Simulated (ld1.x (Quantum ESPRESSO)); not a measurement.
## Scattering properties, ultrasoft potential for cobalt (Co)

Co (Z = 27), ultrasoft, made with ld1.x (Quantum ESPRESSO) 7.5 (PBEsol, scalar-relativistic). Core [Ar], reference 3d7 4s1.75 4p0.25. Waves: 4s (bound): rcut 1.50, rcutus 1.90 bohr; 4s channel at 0.05 Ry: rcut 1.50, rcutus 1.90 bohr; 4p (bound): rcut 2.55, rcutus 2.85 bohr; 4p channel at 1.15 Ry: rcut 2.55, rcutus 2.85 bohr; 3d (bound): rcut 1.05, rcutus 1.20 bohr; 3d channel at 0.15 Ry: rcut 1.05, rcutus 1.20 bohr. Local part: all-electron potential smoothed inside 1.35 bohr (lloc = -2). Core correction: none. Augmentation charge: PSQ, inside the norm-conserving radii.

The phase is arctan(r·u′/u) with u = r·R(r), unwrapped; energies in Ry, scanned from -3 to 5 Ry. A pole is an energy at which the radial function vanishes at the test radius. The pseudo phase is shifted by a multiple of π to meet the all-electron one at the reference energy, and phase errors are pseudo minus all-electron; the curves can meet again beyond the range given. Levels narrower than the energy grid can be missing from the lists of poles.

```json
{"channel": "s", "radius (bohr)": "3.11", "reference energy (Ry)": "-0.43", "poles, all-electron": "0.39", "poles, pseudo": "0.39", "unbroken range about the reference energy with phases within 0.05 rad": "below 2.6", "phase error 1 Ry above the reference energy (rad)": "+0.000"}
{"channel": "p", "radius (bohr)": "3.11", "reference energy (Ry)": "-0.11", "poles, all-electron": "1.19", "poles, pseudo": "1.19", "unbroken range about the reference energy with phases within 0.05 rad": "below 3.0", "phase error 1 Ry above the reference energy (rad)": "-0.000"}
{"channel": "d", "radius (bohr)": "3.11", "reference energy (Ry)": "-0.64", "poles, all-electron": "-0.60, 2.65", "poles, pseudo": "-0.60, 2.65", "unbroken range about the reference energy with phases within 0.05 rad": "the whole range", "phase error 1 Ry above the reference energy (rad)": "-0.000"}
```

Note: ghost state, extra bound levels that the all-electron valence spectrum of the same l lacks: s at -5.2 eV. A true bound ghost makes a file unfit for plane-wave use.

Phases in the p channel:

```
E (Ry)  all-electron  pseudo
 -3.00         1.373   1.372
 -2.76         1.363   1.363
 -2.52         1.351   1.351
 -2.28         1.338   1.338
 -2.04         1.321   1.321
 -1.80         1.301   1.301
 -1.56         1.275   1.275
 -1.32         1.241   1.241
 -1.08         1.193   1.192
 -0.84         1.119   1.119
 -0.60         0.992   0.992
 -0.36         0.731   0.731
 -0.12         0.107   0.107
  0.12        -0.754  -0.754
  0.36        -1.185  -1.185
  0.60        -1.374  -1.374
  0.84        -1.478  -1.478
  1.08        -1.546  -1.546
  1.32        -1.598  -1.598
  1.56        -1.641  -1.641
  1.80        -1.682  -1.683
  2.04        -1.725  -1.726
  2.28        -1.775  -1.778
  2.52        -1.839  -1.846
  2.76        -1.933  -1.950
  3.00        -2.090  -2.142
  3.24        -2.411  -2.595
  3.48        -3.098  -3.513
  3.72        -3.841  -4.128
  3.96        -4.204  -4.376
  4.20        -4.375  -4.500
  4.44        -4.471  -4.577
  4.68        -4.532  -4.632
  4.92        -4.575  -4.677
```

Run time: the calculation behind this took 1.1 s of wall time on one thread (processor not recorded).
